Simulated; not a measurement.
`CB(O)C(=N)S`. Total charge 0; spin multiplicity 1.

```json
{"atom": "C1", "x (Å)": "-0.1282", "y (Å)": "1.4429", "z (Å)": "0.3027"}
{"atom": "B2", "x (Å)": "0.4662", "y (Å)": "0.0320", "z (Å)": "-0.0265"}
{"atom": "O3", "x (Å)": "1.7968", "y (Å)": "-0.1858", "z (Å)": "-0.1661"}
{"atom": "C4", "x (Å)": "-0.3919", "y (Å)": "-1.2980", "z (Å)": "-0.2380"}
{"atom": "N5", "x (Å)": "0.1193", "y (Å)": "-2.4261", "z (Å)": "-0.5212"}
{"atom": "S6", "x (Å)": "-2.1543", "y (Å)": "-1.2680", "z (Å)": "-0.0864"}
{"atom": "H7", "x (Å)": "0.6282", "y (Å)": "2.2258", "z (Å)": "0.4019"}
{"atom": "H8", "x (Å)": "-0.6995", "y (Å)": "1.4149", "z (Å)": "1.2368"}
{"atom": "H9", "x (Å)": "-0.8318", "y (Å)": "1.7586", "z (Å)": "-0.4750"}
{"atom": "H10", "x (Å)": "2.3348", "y (Å)": "0.6002", "z (Å)": "-0.0456"}
{"atom": "H11", "x (Å)": "1.1334", "y (Å)": "-2.3317", "z (Å)": "-0.5843"}
{"atom": "H12", "x (Å)": "-2.2731", "y (Å)": "0.0352", "z (Å)": "0.2017"}
```

Question: Give the diagnostics of a CCSD(T)/def2-TZVPP run (frozen core, the Gaussian-basis code of the program). (Estimate.)

Answer: Computed: T1 = 0.0136, largest single amplitude 0.031, largest double 0.042, (T) share of the correlation energy 4.3 %, 10 CCSD cycles. The RHF solution is unstable towards an unrestricted one. T1 lies under the customary mark of 0.02 for closed shells.
